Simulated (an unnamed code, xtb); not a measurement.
## C5H12NO+: 7 structures ranked

7 gas-phase structures of C5H12NO+, from a drawn sample of its isomers (lower ones may exist). Each was relaxed with GFN2-xTB; where two conformers were screened, the lower at r2SCAN-D4/def2-SVP is listed:

A. `COC[NH+]1CCC1`, a singlet
B. `COCC=[N+](C)C`, a singlet
C. `CO[C@@H]1CCC[NH2+]1`, a singlet
D. `CO[C@H]1C[C@H]([NH3+])C1`, a singlet
E. `CC/[N+](C)=C\OC`, a singlet
F. `CC(=O)C[C@H](C)[NH3+]`, a singlet
G. `CO/C=C(/C)C[NH3+]`, a singlet

Make a reasoned guess at their ranking by r2SCAN-D4/def2-SVP single-point energy.

Calculated order at r2SCAN-D4/def2-SVP: F (0.000), C (0.859), E (0.859), G (1.223), B (1.657), A (1.911), D (1.912) eV. Less than 1 kcal/mol parts C and E; A and D, so the order within those pairs means little.

Energies above the lowest of each column, in eV; the last columns are at B3LYP-D3(BJ)/def2-SVP geometries and were run for some of them only (a dash: not run or not comparable):

```tsv
structure	GFN2-xTB	HF/STO-3G	r2SCAN-D4/def2-SVP	B3LYP-D3(BJ)/def2-SVP	CCSD(T)/def2-SVP + ΔMP2/def2-TZVPP
F	0.299	0.599	0.000	0.000	0.000
C	0.268	0.000	0.859	0.825	0.689
E	0.000	0.965	0.859	0.772	0.837
G	1.059	1.564	1.223	–	–
B	0.681	1.832	1.657	–	–
A	0.944	1.014	1.911	–	–
D	1.259	1.432	1.912	–	–
```

CCSD(T)/def2-SVP + ΔMP2/def2-TZVPP puts F lowest of those it was run on; GFN2-xTB picks E, HF/STO-3G picks C. Flexible structures stand in one conformer each, not always the lowest. Frequencies (GFN2-xTB) were run for C, E, F alone. ΔMP2 is the change of the MP2 energy from the smaller to the larger basis.

Over these structures GFN2-xTB departs from r2SCAN-D4/def2-SVP by 0.358 eV on average once a common shift is removed. The r2SCAN-D4/def2-SVP energy: about 2.1 s on a shared host (unnamed code).

Hardware used for the timed runs behind this: 4 threads of Arm Neoverse V2. The machines were shared, and the unnamed code was a development build.
